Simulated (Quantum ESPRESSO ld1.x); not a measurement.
Q: Coulomb parameter of the 5f shell of the einsteinium ion Es3+ in the model configuration [Rn] 5f8 6d2, as a second difference U = [E(n + 0.5) + E(n - 0.5) - 2 E(n)] / (0.5)^2 with all orbitals relaxed. "Bare": the charge of the atom changes with n. "Screened": the 6d shell takes up the change at fixed total charge, which measures U(5f,5f) + U(6d,6d) - 2 U(5f,6d). Method: Dirac Kohn-Sham, LDA (Slater exchange, Perdew-Zunger correlation), spin-unpolarised, spherical densities, point nucleus; open shells are shared between the two j in proportion to 2j + 1; computed with ld1.x of Quantum ESPRESSO 7.5. Estimate both.

A: U(bare) = 16.159 eV, U(screened by 6d) = 3.319 eV.

Timing: 5 timed runs behind this took 0.98 to 1.4 s of wall time each (median 1.3 s), on one thread (processor not recorded).
